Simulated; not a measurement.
Reactions of `[CH3][Ge][Cl]`.

Computed with an electronic-structure code on PBE0-D4/def2-TZVP structures; ΔE is electronic, products minus reactants. CCSD(T)/CBS is the MP2 limit (def2-TZVPP, def2-QZVPP) plus CCSD(T) − MP2 in def2-TZVPP, frozen cores. This one scheme is used for every species. DFT in def2-TZVPP. def2 core potentials past Kr. For Br, Ge, Nb outer-core shells are correlated without core-valence functions, which leaves a few kJ/mol of doubt a bond. Scalar relativity is left out up to krypton. Each species was taken in one conformer, which may not be the lowest.

```
                                                                                   reaction  ωB97X-V (kJ/mol)  CCSD/CBS(def2) (kJ/mol)  ωB97M-V (kJ/mol)  B2PLYP (kJ/mol)  CCSD(T)/CBS(def2) (kJ/mol)
                                              `[CH3][Ge][Cl]` + NH₃ → `[NH2][Ge][Cl]` + CH₄               -99                      -94               -98             -102                         -96
                                    `[CH3][Ge][Cl]` + `O[SiH3]` → `[SiH3][O][Ge][Cl]` + CH₄              -132                     -126              -131             -135                        -129
                                               `[CH3][Ge][Cl]` + HBr → `[Cl][Ge][Br]` + CH₄              -149                     -148              -152             -158                        -149
                                       `[CH3][Ge][Cl]` + `N#CCCO` → `COCCC#N` + `[Cl][GeH]`                83                       93                88               88                          94
`[CH3][Ge][Cl]` + `[CH3][Nb](=[NH])([NH2])[F]` → `C[N]=[Nb]([CH3])([NH2])[F]` + `[Cl][GeH]`                56                       60                60               52                          60
```

Largest T1 diagnostic: 0.020, for `[CH3][Nb](=[NH])([NH2])[F]`.

Wall-clock times of runs on species here (2 to 14 atoms): PBE0-D4/def2-TZVPP single point (13 runs), 0.25 to 20 s each on 2 to 4 threads, plus one NVIDIA H100 GPU for one of the runs; PBE0-D4/def2-TZVP vibrational analysis (12 runs), 1.7 s to 3.1 min each on 2 to 4 threads, plus one NVIDIA H100 GPU for one of the runs. They ran on various AMD EPYC, Arm Neoverse and Intel Xeon processors (where recorded). Some hosts and some GPUs were shared with other jobs. The program was a development build.
